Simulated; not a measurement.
Results of a calculation; reference values are marked as such.
The lawrencium anion Lr- inside a hard spherical wall (all orbitals vanish at R), configuration held at [Rn] 5f14 7s2 7p2 and not refilled when levels cross. Level of theory: scalar-relativistic Kohn-Sham, r2SCAN, spin-polarised, spherical densities, finite nucleus; open shells are filled with parallel spins first (spin-orbit coupling, left out, can overturn this in heavy ions); meta-GGA in the generalised Kohn-Sham scheme; Fermi nuclear charge, rms radius 5.95 fm (estimated from 0.836 A^(1/3) + 0.57 fm) (a radial shooting solver on a logarithmic mesh with Libxc functionals). Eigenvalues in eV for spin up, with the zero of energy where the potential of the charges vanishes at infinity; a dash marks a level that is unbound or too diffuse for the functional's potential to be trusted. A positive occupied level is held by the wall or, in an anion where self-interaction has pushed it up, behind a barrier. The pressure on the wall is -dE/dV.

| R (bohr) | E (hartree) | kinetic (hartree) | e(6p) | e(5f) | e(7s) | e(6d, empty) | e(7p) | e(6f, empty) | pressure (GPa) |
|---|---|---|---|---|---|---|---|---|---|
| 20 | -37496.5943 | 46615.166 | -29.463 | -10.855 | -3.023 | 0.858 | 0.879 | 3.069 | 0.000992 |
| 15 | -37496.5918 | 46615.175 | -29.190 | -10.582 | -2.791 | 1.097 | 1.076 | 4.498 | 0.0126 |
| 10 | -37496.5671 | 46615.267 | -28.055 | -9.444 | -1.965 | 2.040 | 2.002 | 7.707 | 0.339 |
| 8 | -37496.5090 | 46615.494 | -26.643 | -8.018 | -1.027 | 3.200 | 3.352 | 10.793 | 1.95 |
| 4 | -37494.5728 | 46622.207 | -14.290 | 5.134 | 13.537 | 16.195 | 26.676 | 38.853 | 314 |
| 1.5 | -37377.2779 | 46999.223 | 196.83 | 166.94 | 503.26 | 297.26 | 616.09 | 418.18 | 333000 |

Time and hardware: 6 timed runs behind this took 0.37 to 0.54 s of wall time each (median 0.45 s), on one thread (processor not recorded).
